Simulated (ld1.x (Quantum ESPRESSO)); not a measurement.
**Logarithmic derivatives: actinium (Ac), PAW**

actinium, PAW, made with ld1.x (Quantum ESPRESSO) 7.5 (LDA (PZ), fully relativistic). Core [Xe] 4f14, reference 5d10 6s2 6p6 6d1 7s2 7p0. Waves: 6s (bound): rcut 2.05, rcutus 2.70 bohr; 7s (bound): rcut 2.05, rcutus 2.70 bohr; 6p (bound): rcut 2.65, rcutus 3.55 bohr; 7p (bound, empty): rcut 2.65, rcutus 3.55 bohr; 5d (bound): rcut 1.25, rcutus 1.50 bohr; 6d (bound): rcut 1.25, rcutus 1.50 bohr; 5f channel at -0.15 Ry: rcut 2.40, rcutus 2.90 bohr. Local part: all-electron potential smoothed inside 2.30 bohr (lloc = -1). Core correction: Bessel-smoothed model core inside 1.40 bohr. Augmentation charge: BG, radius 1.40 bohr.

Open shells are filled in proportion to 2j + 1 (rel_dist='average').

The phase is arctan(r·u′/u) with u = r·R(r), unwrapped; energies in Ry, scanned from -8 to 5 Ry. A pole is an energy at which the radial function vanishes at the test radius. The pseudo phase is shifted by a multiple of π to meet the all-electron one at the reference energy, and phase errors are pseudo minus all-electron; the curves can meet again beyond the range given. Levels narrower than the energy grid can be missing from the lists of poles.

```csv
channel,radius (bohr),reference energy (Ry),"poles, all-electron","poles, pseudo",unbroken range about the reference energy with phases within 0.05 rad,phase error 1 Ry above the reference energy (rad)
p1/2,3.83,-0.12,"-1.82, 1.67","-1.75, 1.33",-1.4 to 0.2,-0.057
p3/2,3.83,-0.08,"-1.27, 2.17","-2.23, -1.28, 1.63",-1.4 to 0.3,-0.106
d3/2,3.83,-0.19,"0.27, 3.74","0.27, 3.76",the whole range,+0.000
d5/2,3.83,-0.16,"0.35, 3.88","0.35, 3.90",the whole range,+0.000
f5/2,3.83,-0.15,"0.07, 2.44","0.11, 3.97",below -0.1,+0.372
f7/2,3.83,-0.15,"0.12, 2.48","0.16, 4.00",below -0.1,+0.337
```

The ghost test of this file was not conclusive.

Phases in the d5/2 channel:

```csv
E (Ry),all-electron,pseudo
-8.00,1.477,1.477
-7.52,1.474,1.474
-7.04,1.471,1.471
-6.56,1.467,1.467
-6.08,1.463,1.463
-5.60,1.458,1.458
-5.12,1.453,1.453
-4.64,1.446,1.446
-4.16,1.439,1.439
-3.68,1.430,1.430
-3.20,1.419,1.419
-2.72,1.405,1.405
-2.24,1.385,1.385
-1.76,1.356,1.356
-1.28,1.306,1.306
-0.80,1.188,1.188
-0.32,0.367,0.367
0.16,-1.459,-1.459
0.64,-1.676,-1.675
1.12,-1.833,-1.833
1.60,-2.250,-2.245
2.08,-3.989,-3.977
2.56,-4.483,-4.480
3.04,-4.613,-4.611
3.52,-4.678,-4.676
4.00,-4.723,-4.721
4.48,-4.764,-4.761
4.96,-4.811,-4.806
```

Run time: the run behind this took 2.2 s on one thread (processor not recorded).
